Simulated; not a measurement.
Q: All-electron atom: Th2+ in [Rn] 5f1 6d1. Calculated with a radial shooting solver on a logarithmic mesh with Libxc functionals: scalar-relativistic Kohn-Sham, r2SCAN, spin-polarised, spherical densities, finite nucleus; open shells are filled with parallel spins first (spin-orbit coupling, left out, can overturn this in heavy ions); meta-GGA in the generalised Kohn-Sham scheme; Fermi nuclear charge, rms radius 5.7848 fm. Some entries of the table are withheld. Estimate them.

orbital  occ.  eigenvalue (hartree)  <1/r> (bohr^-1)  <r^2> (bohr^2)
1s down     1             -4044.089            117.9       0.0002786
1s up       1             -4044.089            117.9       0.0002786
2s up       1             -751.5033            27.80        0.004173
2s down     1             -751.5025            27.80        0.004173
2p up       3             -629.2363            23.49        0.003690
2p down     3             -629.2358            23.49        0.003690
3s up       1             -189.1067            10.28         0.02669
3s down     1             -189.1032            10.28         0.02669
3p up       3             -154.8367            9.053         0.02841
3p down     3             -154.8329            9.054         0.02841
3d up       5             -123.9371            8.411         0.02365
3d down     5             -123.9339            8.411         0.02365
4s up       1             -48.08313            4.468          0.1240
4s down     1             -48.08087            4.468          0.1241
4p up       3             -36.83501            3.958          0.1439
4p down     3             -36.83340            3.957          0.1439
4d up       5             -25.08221            3.571          0.1580
4d down     5             -25.08026            3.571          0.1580
4f up       7             -12.52009            3.219          0.1612
4f down     7             -12.51651            3.219          0.1611
5s up       1             -10.86770            1.983          0.5471
5s down     1             -10.85498            1.985          0.5465
5p up       3              -7.45267            1.718          0.6943
5p down     3              -7.43507            1.720          0.6934
5d up       5              -3.72768            1.414          0.9898
5d down     5              -3.70425            1.416          0.9876
6s up       1              -2.10101           0.8399           2.725
6s down     1              -2.07145           0.8414           2.718
6p up       3              -1.28580           0.6756           4.056
6p down     3              -1.24882           0.6801           4.007
6d up       1                   (1)           0.4472           9.149
5f up       1              -0.50020           0.8113           3.441
5f down     0              -0.45726           0.8304           3.222
6d down     0                   (2)           0.4581           8.980

A: 
(1) 6d up eigenvalue (hartree): -0.51135
(2) 6d down eigenvalue (hartree): -0.44696

The calculation behind this took 0.21 s of wall time on one thread (processor not recorded).
